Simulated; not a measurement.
Values are calculated unless marked as measured or tabulated.
All-electron atom: Pt I in [Xe] 4f14 5d8 6s2 (not the ground configuration). Code: a radial shooting solver on a logarithmic mesh with Libxc functionals. Model: scalar-relativistic Kohn-Sham, RPBE, spin-polarised, spherical densities, finite nucleus; open shells are filled with parallel spins first (spin-orbit coupling, left out, can overturn this in heavy ions); Fermi nuclear charge, rms radius 5.427 fm.

Normalised radial functions P(r) = r R(r), r in bohr:

r	5p down	5d down	6p up
0.003201	0.0153	0.0002	0.0030
0.005173	0.0331	0.0006	0.0065
0.008428	0.0697	0.0021	0.0137
0.01362	0.1346	0.0074	0.0264
0.02201	0.2263	0.0239	0.0444
0.03586	0.2889	0.0698	0.0566
0.05795	0.1700	0.1625	0.0332
0.09365	-0.2069	0.2637	-0.0408
0.1526	-0.3818	0.1808	-0.0744
0.2465	0.2424	-0.2086	0.0492
0.3984	0.5328	-0.3808	0.0997
0.6491	-0.5591	0.1989	-0.1201
1.049	-1.1049	0.8024	-0.1512
1.695	-0.5017	0.7330	0.1791
2.762	-0.0697	0.3500	0.4576
4.463	-0.0023	0.0944	0.4486
7.212	0.0000	0.0121	0.2509
11.75	0.0000	0.0004	0.0627

5p down: eigenvalue -57.897 eV, 3 radial nodes at r = 0.0739, 0.214, 0.525 bohr, <r> = 1.10 bohr, 90 % of the charge inside 1.60 bohr. 5d down: eigenvalue -7.318 eV, 2 radial nodes at r = 0.196, 0.573 bohr, <r> = 1.65 bohr, 90 % of the charge inside 2.61 bohr. 6p up (empty): eigenvalue -1.240 eV, 4 radial nodes at r = 0.0738, 0.213, 0.514, 1.35 bohr, <r> = 4.62 bohr, 90 % of the charge inside 7.30 bohr.

Run time: the run behind this needed 0.3 s on one thread (processor not recorded).
